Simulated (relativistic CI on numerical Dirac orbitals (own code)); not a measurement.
**Level scheme of Lv68+**

Calculated at this level of theory: Dirac-Coulomb-Breit CI, orbitals from a KLI potential per configuration, model QED (radiative potential, 1s self-energy scaled to tabulated hydrogen-like ionisation energies up to Z = 110 and extrapolated), unscaled Slater integrals (own radial code, finite nucleus).

CI space (outside the closed core [Ar] 3d10): 4s2.4p6.4d10.4f2, 4s2.4p6.4d9.4f3, 4s2.4p6.4d10.4f.5s, 4s2.4p5.4d10.4f3, 4s2.4p6.4d10.5s2, 4s2.4p6.4d10.4f.5p, 4s2.4p6.4d9.4f2.5s, 4s.4p6.4d10.4f3, 4s2.4p6.4d10.5s.5p, 4s2.4p6.4d9.4f.5s2, 4s2.4p6.4d10.4f.5d, 4s2.4p6.4d9.4f2.5p, 4s2.4p6.4d10.5s.5d, 4s2.4p6.4d10.5p2, 4s2.4p6.4d10.4f.5f, 4s2.4p6.4d9.4f.5s.5p. Levels of other configurations are missing.

The lowest level is 4s2.4p6.4d10.4f2 3H_4, with 77 % of that term; Hund's rules for 4s2.4p6.4d10.4f2 give 3H with J = 4, in agreement.

```tsv
No.	Configuration	Term	J	E (10³ cm⁻¹)	%	Landé g	Lifetime (s)	jj configuration (%)
1	4s2.4p6.4d10.4f2	3H	4	0.0	77	0.838		4f5/2^2 (100)
2	4s2.4p6.4d10.4f2	3F	2	58.5	63	0.806	2.53e+01	4f5/2^2 (99)
3	4s2.4p6.4d10.4f2	3P	0	210.6	67		5.55e-02	4f5/2^2 (99)
4	4s2.4p6.4d10.4f2	3H	5	438.7	100	1.021	5.85e-07	4f5/2 4f7/2 (100)
5	4s2.4p6.4d10.4f2	1G	4	466.5	42	1.045	1.81e-06	4f5/2 4f7/2 (100)
6	4s2.4p6.4d10.4f2	3F	3	472.2	100	1.071	8.40e-07	4f5/2 4f7/2 (100)
7	4s2.4p6.4d10.4f2	1I	6	539.6	76	1.027	1.76e-04	4f5/2 4f7/2 (98)
8	4s2.4p6.4d10.4f2	3P	2	543.2	53	1.158	1.08e-06	4f5/2 4f7/2 (99)
9	4s2.4p6.4d10.4f2	3P	1	586.8	100	1.489	1.23e-06	4f5/2 4f7/2 (100)
10	4s2.4p6.4d10.4f2	3H	6	909.3	76	1.115	4.89e-07	4f7/2^2 (98)
11	4s2.4p6.4d10.4f2	3F	4	920.6	59	1.130	4.78e-07	4f7/2^2 (100)
12	4s2.4p6.4d10.4f2	1D	2	1002.6	49	1.166	4.58e-07	4f7/2^2 (100)
13	4s2.4p6.4d10.4f2	1S	0	1151.6	67		3.13e-07	4f7/2^2 (99)
14	4s2.4p6.4d9.4f3	3G°	4	3339.6	22	0.911	1.27e-10	4d5/2^5 4f5/2^3 (99)
15	4s2.4p6.4d9.4f3	5H°	3	3357.3	34	0.758	7.30e-11	4d5/2^5 4f5/2^3 (95)
16	4s2.4p6.4d9.4f3	5G°	2	3366.4	60	0.483	1.61e-10	4d5/2^5 4f5/2^3 (97)
17	4s2.4p6.4d9.4f3	3H°	5	3370.5	23	0.932	8.25e-11	4d5/2^5 4f5/2^3 (98)
18	4s2.4p6.4d9.4f3	3L°	7	3391.6	33	0.953	1.56e-08	4d5/2^5 4f5/2^3 (99)
19	4s2.4p6.4d9.4f3	3K°	6	3393.0	25	0.944	1.22e-08	4d5/2^5 4f5/2^3 (99)
20	4s2.4p6.4d9.4f3	3D°	2	3408.3	29	1.138	7.94e-11	4d5/2^5 4f5/2^3 (98)
21	4s2.4p6.4d9.4f3	3P°	1	3431.9	28	1.254	6.32e-11	4d5/2^5 4f5/2^3 (97)
22	4s2.4p6.4d9.4f3	3G°	4	3450.2	27	1.028	3.53e-10	4d5/2^5 4f5/2^3 (98)
23	4s2.4p6.4d9.4f3	3F°	3	3472.4	26	1.093	2.80e-10	4d5/2^5 4f5/2^3 (98)
24	4s2.4p6.4d9.4f3	3P°	0	3505.0	49		1.51e-09	4d5/2^5 4f5/2^3 (97)
25	4s2.4p6.4d9.4f3	3F°	3	3552.7	24	1.020	6.69e-10	4d5/2^5 4f5/2^3 (97)
26	4s2.4p6.4d9.4f3	3H°	5	3557.9	25	1.005	2.87e-09	4d5/2^5 4f5/2^3 (98)
27	4s2.4p6.4d9.4f3	3P°	1	3573.5	25	1.303	1.56e-10	4d5/2^5 4f5/2^3 (96)
28	4s2.4p6.4d9.4f3	3D°	2	3586.0	23	1.079	3.56e-09	4d5/2^5 4f5/2^3 (97)
29	4s2.4p6.4d9.4f3	3G°	4	3592.7	23	1.012	3.17e-09	4d5/2^5 4f5/2^3 (98)
30	4s2.4p6.4d9.4f3	5H°	5	3756.1	39	1.072	3.01e-10	4d5/2^5 4f5/2^2 4f7/2 (99)
```

Energies count from the lowest computed level; ° marks odd parity; lifetimes are radiative, by E1, M1, E2, M2 decay to levels of this space only. Filled j subshells are mostly left out of the jj labels.

The mean weight of the leading LS term, summed over parents, in these 30 levels is 48 %, and that of the leading jj configuration (from the same eigenvectors) 98 %, so jj coupling describes them better and the LS labels are nominal.

At this charge energies of transitions that change n are usually good to better than 1 %, and those within a shell (Δn = 0) to a few per cent.

LS names give the leading component of a level, which can be under half, so a name can repeat, a term be missing and a line seem to break the LS rules.

The run behind this took 1.1 s of wall time on one thread (processor not recorded).
